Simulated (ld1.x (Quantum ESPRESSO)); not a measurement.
## PBE RRKJ dataset for As, scalar-relativistic all-electron reference.

ld1.x (Quantum ESPRESSO) 7.5 was run on this input:

```
&input
   title='As', zed=33., rel=1, dft='PBE', iswitch=3,
   config='[Ar] 3d10 4s2 4p3',
   nld=3, rlderiv=2.40, eminld=-5.0, emaxld=5.0, deld=0.02
 /
 &inputp
   pseudotype=2, tm=.false., rho0=0.01, lloc=0,
   nlcc=.false.,
   file_pseudopw='As.UPF', file_wfcaegen='ae.wfc', file_wfcncgen='nc.wfc', file_beta='beta', file_chi='chi'
 /
3
4P  2  1   3.00   0.00  2.20  2.20  0.0
3D  3  2  10.00   0.00  0.75  0.75  0.0
4S  1  0   2.00   0.00  1.55  1.55  0.0
 &test
   configts(1)='3d10 4s2 4p3'
 /
```

Command:

```bash
ld1.x < As.in > As.out
```

Resulting log (shortened: banner, matrices, multipoles, cross overlaps and the repeated all-electron block are left out):

```
Program LD1 v.7.5
     --------------------------- All-electron run ----------------------------

     As
     scalar relativistic calculation

     atomic number is 33.00
     dft =PBE   lsd =0 sic =0 latt =0  beta=0.20 tr2=1.0E-14
     Exchange-correlation= PBE
                           (   1   4   3   4   0   0   0)
     mesh =1209 r(mesh) =  99.83237 a.u. xmin = -7.00 dx = 0.01250
     1 Ry =  13.60569312 eV, c = 137.03599908

     n l     nl                  e(Ry)          e(Ha)          e(eV)
     1 0     1S 1( 2.00)      -861.3695      -430.6848    -11719.5295
     2 0     2S 1( 2.00)      -109.2749       -54.6374     -1486.7602
     2 1     2P 1( 6.00)       -95.8167       -47.9084     -1303.6530
     3 0     3S 1( 2.00)       -13.9872        -6.9936      -190.3057
     3 1     3P 1( 6.00)        -9.8251        -4.9126      -133.6776
     3 2     3D 1(10.00)        -2.9874        -1.4937       -40.6457
     4 0     4S 1( 2.00)        -1.0653        -0.5326       -14.4939
     4 1     4P 1( 3.00)        -0.3818        -0.1909        -5.1949

     final scf error:  5.2E-15 reached in  40 iterations

     Etot =   -4521.616832 Ry,   -2260.808416 Ha,  -61519.731037 eV

     Ekin =    4608.673546 Ry,    2304.336773 Ha,   62704.197967 eV
     Encl =  -10898.739009 Ry,   -5449.369505 Ha, -148284.898385 eV
     Eh   =    1935.664236 Ry,     967.832118 Ha,   26336.053587 eV
     Exc  =    -167.215605 Ry,     -83.607802 Ha,   -2275.084206 eV

     normalization and overlap integrals

     s(1S/1S) =  1.000000  <r> =   0.0455  <r2> =    0.0028  r(max) =   0.0296
     s(2S/2S) =  1.000000  <r> =   0.2028  <r2> =    0.0485  r(max) =   0.1701
     s(2P/2P) =  1.000000  <r> =   0.1772  <r2> =    0.0385  r(max) =   0.1358
     s(3S/3S) =  1.000000  <r> =   0.5983  <r2> =    0.4125  r(max) =   0.5239
     s(3P/3P) =  1.000000  <r> =   0.6172  <r2> =    0.4477  r(max) =   0.5239
     s(3D/3D) =  1.000000  <r> =   0.6783  <r2> =    0.5823  r(max) =   0.4740
     s(4S/4S) =  1.000000  <r> =   1.9394  <r2> =    4.3371  r(max) =   1.6136
     s(4P/4P) =  1.000000  <r> =   2.5548  <r2> =    7.7624  r(max) =   1.9957

     ------------------------ End of All-electron run ------------------------

     --------------------- Generating NC pseudopotential ---------------------

      Generating local pot.: lloc=0, matching radius rcloc =   1.5500

      Wfc   4P  rcut= 2.178  Estimated cut-off energy=       36.83 Ry
      This function has    0 nodes for 0 < r <    2.178

      Wfc   3D  rcut= 0.743  Estimated cut-off energy=      421.84 Ry
      This function has    0 nodes for 0 < r <    0.743

     ------------------- End of pseudopotential generation -------------------

     Computing logarithmic derivative in   2.39232
     Computing logarithmic derivative in   2.39232
     Computing the partial wave expansion
       no projector for channel:   0
     R is outside the sphere for l=    1 j= 0.00
     R is outside the sphere for l=    2 j= 0.00

     ---------------------- Testing the pseudopotential ----------------------

     As
     scalar relativistic calculation

     atomic number is 33.00   valence charge is 15.00
     dft =PBE   lsd =0 sic =0 latt =0  beta=0.20 tr2=1.0E-14
     mesh =1209 r(mesh) =  99.83237 xmin = -7.00 dx = 0.01250

     n l     nl             e AE (Ry)        e PS (Ry)    De AE-PS (Ry)
     3 2     3D   1(10.00)       -2.98741       -2.98741        0.00000
     1 0     4S   1( 2.00)       -1.06528       -1.06529        0.00001
     2 1     4P   1( 3.00)       -0.38182       -0.38182        0.00000

     eps = 2.8E-15  iter = 32

     Etot =   -4521.616832 Ry,   -2260.808416 Ha,  -61519.731037 eV
     Etotps =  -220.194990 Ry,    -110.097495 Ha,   -2995.905467 eV

     Ekin =     302.951272 Ry,     151.475636 Ha,    4121.862042 eV
     Encl =    -331.019847 Ry,    -165.509924 Ha,   -4503.754458 eV
     Ehrt =     194.705778 Ry,      97.352889 Ha,    2649.107070 eV
     Ecxc =     -25.640952 Ry,     -12.820476 Ha,    -348.862923 eV
     Epseu=    -361.191242 Ry,    -180.595621 Ha,   -4914.257199 eV

     ---------------------- End of pseudopotential test ----------------------
```

Generation and configuration tests took about 2.1 s on one core of a shared server CPU.
